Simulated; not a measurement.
The numbers below are computed, except where a source is named.
The ytterbium ion Yb2+, configuration [Xe] 4f14. Level of theory: Dirac Kohn-Sham, PBE, spin-unpolarised, spherical densities, point nucleus (a radial shooting solver on a logarithmic mesh with Libxc functionals).

Radial electron density D(r) = 4 pi r^2 rho(r):

r (bohr)  D(r) (e/bohr)
0.002913          29.54
0.003854          41.89
0.005099          56.95
0.006747          73.29
0.008927          87.90
0.01181           96.68
0.0155            96.80
0.02051           90.30
0.02714           86.45
0.03591           96.17
0.04751           116.7
0.06287           126.0
0.08318           110.3
0.1101            96.57
0.1456            109.1
0.1927            108.5
0.2549            71.15
0.3373            54.96
0.4463            65.25
0.5905            51.88
0.7814            27.83
1.034             16.29
1.368             10.16
1.81              4.497
2.395             1.205
3.169            0.1892
4.192           0.01738

D(r) has 4 maxima, at r = 0.0135, 0.0604, 0.168, 0.457 bohr, and minima at 0.0263, 0.110, 0.322 bohr, inside which lie 2.02, 11.17, 29.66 electrons.

Cost: the run behind this took 0.23 s of wall time on one thread (processor not recorded).
